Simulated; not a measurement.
# Abstraction of Cl: GaHCl2 + C2H5Mg → GaHCl + C2H5ClMg

Species: GaHCl2 `[Cl][GaH][Cl]`, singlet; C2H5Mg `C[CH2][Mg]`, doublet; GaHCl `[Cl][GaH]`, doublet; C2H5ClMg `C[CH2][Mg][Cl]`, singlet. A radical takes Cl: the energy is the difference in strength between the Ga–Cl bond broken and the Mg–Cl bond made.

Shapes, held fixed at every level: PBE0-D4/def2-TZVP. Programs: an electronic-structure code. The zero-point and thermal change to 298 K, harmonic and unscaled (PBE0-D4/def2-TZVP), is -1.5 kJ/mol.

```json
{"level": "HF/def2-TZVPP", "kind": "Hartree–Fock", "ΔH(298 K) (kJ/mol)": "-41.3", "less CCSD(T)/def2-TZVPP": "-8.2"}
{"level": "PBE-D4/def2-TZVPP", "kind": "GGA", "ΔH(298 K) (kJ/mol)": "-33.2", "less CCSD(T)/def2-TZVPP": "-0.1"}
{"level": "r2SCAN-D4/def2-TZVPP", "kind": "meta-GGA", "ΔH(298 K) (kJ/mol)": "-41.2", "less CCSD(T)/def2-TZVPP": "-8.1"}
{"level": "r2SCAN0-D4/def2-TZVPP", "kind": "global hybrid", "ΔH(298 K) (kJ/mol)": "-40.1", "less CCSD(T)/def2-TZVPP": "-7.0"}
{"level": "wB97M-V/def2-TZVPP", "kind": "range-separated hybrid", "ΔH(298 K) (kJ/mol)": "-49.7", "less CCSD(T)/def2-TZVPP": "-16.6"}
{"level": "wB97X-V/def2-TZVPP", "kind": "range-separated hybrid", "ΔH(298 K) (kJ/mol)": "-41.8", "less CCSD(T)/def2-TZVPP": "-8.7"}
{"level": "CCSD(T)/def2-SVP", "kind": "coupled cluster or CI", "ΔH(298 K) (kJ/mol)": "-39.3", "less CCSD(T)/def2-TZVPP": "-6.2"}
{"level": "CCSD(T)/def2-TZVPP", "kind": "coupled cluster or CI", "ΔH(298 K) (kJ/mol)": "-33.1", "less CCSD(T)/def2-TZVPP": "0.0"}
```

The highest level, CCSD(T)/def2-TZVPP, gives ΔH(298 K) = -33.1 kJ/mol; the levels span -49.7 to -33.1. The column of differences is taken from that level and isn't an error. No measured value is set beside it here. Open shells run unrestricted. Relativity is left out for Ga. Outer-core shells of Ga, Mg are correlated, in sets that cover them unevenly.

Time and hardware: 32 timed runs behind this (inputs of 3 to 9 atoms) needed 1.6 to 68 s of wall time each (median 7.3 s), on 2 to 4 threads of Arm Neoverse V2 (where recorded). For example: PBE-D4/def2-TZVPP single point (4 runs), 1.6 to 2.7 s each; r2SCAN0-D4/def2-TZVPP single point (4 runs), 3.3 to 8 s each; wB97X-V/def2-TZVPP single point (4 runs), 5.5 to 9.5 s each; PBE0-D4/def2-TZVP vibrational analysis (4 runs), 29 to 68 s each. This isn't a like-for-like benchmark. Some hosts were shared, so the times are rough. The program was a development build.
